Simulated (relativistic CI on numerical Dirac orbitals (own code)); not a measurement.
One change at a time: Og LXXXVI

Base calculation: Dirac-Coulomb-Breit CI, separate exchange-only KLI orbitals for each configuration, model QED (radiative potential, 1s self-energy scaled to tabulated hydrogen-like ionisation energies up to Z = 110 and extrapolated), unscaled Slater integrals.

CI space (outside the closed core [Ar] 3d10): 4s2.4p3, 4s2.4p2.4d, 4s.4p4, 4s2.4p.4d2, 4s2.4p2.4f, 4p5, 4s.4p3.4d, 4s2.4p.4f2, 4s.4p3.4f, 4s2.4p.4d.4f, 4p3.4d2, 4s.4p2.4d2, 4p3.4f2, 4p4.4d, 4s.4p2.4d.4f, 4s2.4p2.5s. Levels of other configurations are missing.

The lowest level and the first level of each name with at least 55 % of one term (blank where a level has no safe partner in the second run):

| Level | Base (eV) | Shift (eV) |
| --- | --- | --- |
| 4s2.4p3 2P°_3/2 | 0.00 | 0.00 |
| 4s2.4p3 4S°_3/2 | 1299.35 | +1.40 |
| 4s2.4p3 2D°_5/2 | 1308.21 | +0.51 |
| 4s2.4p3 2P°_1/2 | 1322.10 | -0.75 |
| 4s.4p4 4P_5/2 | 1525.75 | +2.72 |
| 4s.4p4 2S_1/2 | 1555.79 | +0.09 |
| 4s2.4p2.4d 4D_1/2 | 1621.81 | +2.25 |
| 4s2.4p2.4d 2G_7/2 | 1629.72 | +1.42 |
| 4s2.4p2.4d 2G_9/2 | 1849.26 | +1.21 |
| 4s2.4p2.4d 2F_7/2 | 1878.00 | -1.55 |
| 4s2.4p2.4f 4F°_3/2 | 2201.86 | +0.88 |

At this charge energies of transitions that change n are usually good to better than 1 %, and those within a shell (Δn = 0) to a few per cent.

**Question.** One thing was changed in a second run, which moved the levels as shown. Which?
A. configuration mixing switched off
B. only the first 3 configurations
C. valence Slater integrals scaled by 0.9
D. QED terms removed
E. Breit term removed

**Answer.** C. Valence Slater integrals scaled by 0.9. Scaling acts on the splittings between terms and on the mixing, and leaves the fine structure of pure LS terms nearly alone; in jj coupling it moves the levels of one term differently.

LS names give the leading component of a level, which can be under half, so a name can repeat, a term be missing and a line seem to break the LS rules.

Of two timed runs behind this, the shorter needed 1.7 s of wall time and the longer 1.8 s, on one thread (processor not recorded).
